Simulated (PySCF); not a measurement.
A PySCF script (with the pyscf-properties extension) for the NMR shieldings of `C=C1[SiH2]O[Si@@]1(C)[SiH2]Cl`, C$_{3}$H$_{9}$ClOSi$_{3}$, on a GFN2-xTB geometry:

```python
import basis_set_exchange as bse
import numpy as np
from pyscf import gto, dft
from pyscf.prop import nmr

atoms = """
C    -2.401451   -0.475954    0.619064
C    -1.409795    0.073495   -0.059738
Si   -1.224002    1.401286   -1.406463
O     0.407650    1.155235   -1.266840
Si    0.498090   -0.065616   -0.110598
C     1.144846   -1.664336   -0.912003
Si    1.720085    0.788210    1.636841
Cl    2.305779   -0.774126    2.790399
H    -3.433710   -0.200364    0.452214
H    -2.237804   -1.231831    1.374644
H    -1.663001    1.023736   -2.741070
H    -1.518579    2.770876   -1.015049
H     2.109408   -1.491700   -1.381781
H     1.276250   -2.439613   -0.163955
H     0.466543   -2.039140   -1.673730
H     0.993354    1.682696    2.547637
H     2.959338    1.499177    1.300519
"""
names = dict.fromkeys(["C", "Si", "O", "Cl", "H"], "pcSseg-1")
basis = {el: gto.basis.parse(bse.get_basis(n, elements=[el], fmt="nwchem")) for el, n in names.items()}
mol = gto.M(atom=atoms, basis=basis, charge=0, verbose=0)
mf = dft.RKS(mol, xc="PBE0")
mf.grids.level = 2
mf.grids.alignment = dft.numint.BLKSIZE   # the property module wants whole blocks of grid points
mf.conv_tol = 1e-9
mf.kernel()

calc = nmr.RKS(mf)   # GIAO
C = mf.mo_coeff
Co = C[:, mf.mo_occ > 0]
resp = mf.gen_response(singlet=True, hermi=2)
def vind(x):   # induced exchange potential for any number of trial vectors
    d = np.einsum("pi,xij,qj->xpq", C, 2 * x.reshape(-1, C.shape[1], Co.shape[1]), Co, optimize=True)
    return np.einsum("xpq,pi,qj->xij", resp(d - d.transpose(0, 2, 1)), C, Co, optimize=True).ravel()
mo1, _ = nmr.rhf.solve_mo1(calc, with_cphf=vind)
sigma = calc.kernel(mo1)
for i, s in enumerate(sigma):   # ppm
    print("%2d %-2s %9.2f" % (i, mol.atom_pure_symbol(i), np.trace(s) / 3))
```

Task: What are the results?

Result: 
```
 0 C      37.87
 1 C      12.57
 2 Si    353.45
 3 O     278.15
 4 Si    319.56
 5 C     182.31
 6 Si    391.35
 7 Cl   1072.49
 8 H      25.09
 9 H      25.05
10 H      26.03
11 H      26.10
12 H      30.93
13 H      31.15
14 H      30.86
15 H      26.48
16 H      26.31
```

These numbers come from an equivalent density-fitted implementation of the same equations, which agrees with the script to about 0.01 ppm for H and up to a few tenths of a ppm for heavy atoms, so last digits may differ.

Size and cost of the density-fitted run: 209 basis functions, 79 s wall time on 1 thread of an Arm Neoverse N1, shared host; peak memory 0.89 GiB.
